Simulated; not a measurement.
Values are calculated unless marked as measured or tabulated.
As+, configuration [Ar] 3d10 4s2 4p1 5s1 (not the ground configuration).

Code: a radial shooting solver on a logarithmic mesh with Libxc functionals. Model: scalar-relativistic Kohn-Sham, exchange-only LDA, spin-polarised, spherical densities, point nucleus; open shells are filled with parallel spins first.

Energy parts (Ry):
total: -4508.41335
kinetic: 4597.85131
electron-nucleus: -10850.13596
Hartree: 1898.16135
exchange: -154.29004

Orbitals (lengths in bohr, moments of r in powers of bohr; r(90%) holds 90 % of the orbital's charge):
[
 {"orbital": "1s up", "occ.": "1", "eigenvalue (Ry)": "-860.7721", "<r>": "0.04556", "r(90%)": "0.0814"},
 {"orbital": "1s down", "occ.": "1", "eigenvalue (Ry)": "-860.7669", "<r>": "0.04556", "r(90%)": "0.0814"},
 {"orbital": "2s up", "occ.": "1", "eigenvalue (Ry)": "-110.0526", "<r>": "0.2031", "r(90%)": "0.314"},
 {"orbital": "2s down", "occ.": "1", "eigenvalue (Ry)": "-110.0500", "<r>": "0.2031", "r(90%)": "0.314"},
 {"orbital": "2p up", "occ.": "3", "eigenvalue (Ry)": "-96.72218", "<r>": "0.1774", "r(90%)": "0.290"},
 {"orbital": "2p down", "occ.": "3", "eigenvalue (Ry)": "-96.71826", "<r>": "0.1774", "r(90%)": "0.290"},
 {"orbital": "3s up", "occ.": "1", "eigenvalue (Ry)": "-14.89843", "<r>": "0.5997", "r(90%)": "0.896"},
 {"orbital": "3s down", "occ.": "1", "eigenvalue (Ry)": "-14.89171", "<r>": "0.5995", "r(90%)": "0.896"},
 {"orbital": "3p up", "occ.": "3", "eigenvalue (Ry)": "-10.77757", "<r>": "0.6183", "r(90%)": "0.950"},
 {"orbital": "3p down", "occ.": "3", "eigenvalue (Ry)": "-10.76942", "<r>": "0.6179", "r(90%)": "0.949"},
 {"orbital": "3d up", "occ.": "5", "eigenvalue (Ry)": "-3.97965", "<r>": "0.6789", "r(90%)": "1.14"},
 {"orbital": "3d down", "occ.": "5", "eigenvalue (Ry)": "-3.96573", "<r>": "0.6758", "r(90%)": "1.13"},
 {"orbital": "4s up", "occ.": "1", "eigenvalue (Ry)": "-1.98186", "<r>": "1.833", "r(90%)": "2.72"},
 {"orbital": "4s down", "occ.": "1", "eigenvalue (Ry)": "-1.87304", "<r>": "1.814", "r(90%)": "2.68"},
 {"orbital": "4p up", "occ.": "1", "eigenvalue (Ry)": "-1.21322", "<r>": "2.219", "r(90%)": "3.36"},
 {"orbital": "4p down", "occ.": "0", "eigenvalue (Ry)": "-1.08814", "<r>": "2.178", "r(90%)": "3.28"},
 {"orbital": "5s up", "occ.": "1", "eigenvalue (Ry)": "-0.49285", "<r>": "4.805", "r(90%)": "6.90"},
 {"orbital": "5s down", "occ.": "0", "eigenvalue (Ry)": "-0.33037", "<r>": "5.085", "r(90%)": "7.52"}
]

The highest occupied level is 5s up at -6.705 eV. The configuration is held as typed, so some empty levels lie below it. Spin moment in Bohr magnetons: 2.

Cost: the calculation behind this needed 0.18 s on one thread of Arm Neoverse V2. The host was shared with other jobs, which can slow a run.
